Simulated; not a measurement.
The arsenic ion As7+, configuration [Ne] 3s2 3p(1/2: 1, 3/2: 4) 3d(3/2: 4, 5/2: 5) (not the ground configuration).

Calculated with a radial shooting solver on a logarithmic mesh with Libxc functionals: Dirac Kohn-Sham, PBE, spin-unpolarised, spherical densities, finite nucleus; Fermi nuclear charge, rms radius 4.0968 fm.

Energy parts (Ry):
part                        energy
total                  -4482.13312
kinetic                 4583.54802
electron-nucleus      -10564.32412
Hartree                 1657.53242
exchange-correlation    -158.88943

Orbitals (lengths in bohr, moments of r in powers of bohr; <r^-3> diverges for s and p1/2; r(max) is where P^2 peaks):
orbital  occ.  eigenvalue (Ry)       <r^4>  <r^-3>   r(max)     <r^2>  small-component weight
1s1/2       2        -871.6227  0.00001998       -  0.02973  0.002786                1.43e-02
2s1/2       2        -119.3900    0.004052       -   0.1701   0.04835                2.79e-03
2p1/2       2        -107.7976    0.002821       -   0.1341   0.03737                2.78e-03
2p3/2       4        -105.1036    0.003024    1067   0.1372   0.03884                2.72e-03
3s1/2       2        -23.49153      0.2431       -   0.5173    0.3936                6.78e-04
3p1/2       1        -19.55286      0.2761       -   0.5091    0.4078                6.33e-04
3p3/2       4        -19.15994      0.2930   157.0   0.5172    0.4204                6.18e-04
3d3/2       4        -12.38044      0.4084   19.90   0.4602    0.4516                5.15e-04
3d5/2       5        -12.31798      0.4161   19.35   0.4626    0.4561                5.11e-04

The highest occupied level is 3d5/2 at -167.59 eV. Summed over all electrons, <r^2> = 7.296 bohr^2, which gives a Langevin (diamagnetic) susceptibility term of -5.78 x 10^-6 cm^3/mol. The density falls to 0.001 e/bohr^3 at r = 1.95 bohr. The electron density at the nucleus is 3.555e+04 e/bohr^3.

The run behind this needed 0.15 s (wall time) on one thread (processor not recorded).
